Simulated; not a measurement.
O4+, configuration [He] 2s2. Method: Dirac Kohn-Sham, PBE, spin-unpolarised, spherical densities, finite nucleus; Fermi nuclear charge, rms radius 2.6991 fm; computed with a radial shooting solver on a logarithmic mesh with Libxc functionals.

Radial electron density D(r) = 4 pi r^2 rho(r):

r (bohr),D(r) (e/bohr)
0.01863,1.051
0.02275,1.467
0.02757,1.993
0.03367,2.694
0.04113,3.565
0.04983,4.551
0.06086,5.690
0.07434,6.844
0.09007,7.818
0.11,8.492
0.1344,8.605
0.1641,8.013
0.1989,6.797
0.2429,5.097
0.2967,3.393
0.3595,2.198
0.4391,1.686
0.5363,1.846
0.6498,2.246
0.7936,2.417
0.9694,2.073
1.184,1.361
1.435,0.6854
1.752,0.2396
2.14,0.05549
2.593,0.008529
3.167,0.0006758

D(r) has 2 maxima, at r = 0.126, 0.775 bohr, and minima at 0.457 bohr, inside which lie 2.07 electrons.

The calculation behind this took 0.05 s (wall time) on one thread (processor not recorded).
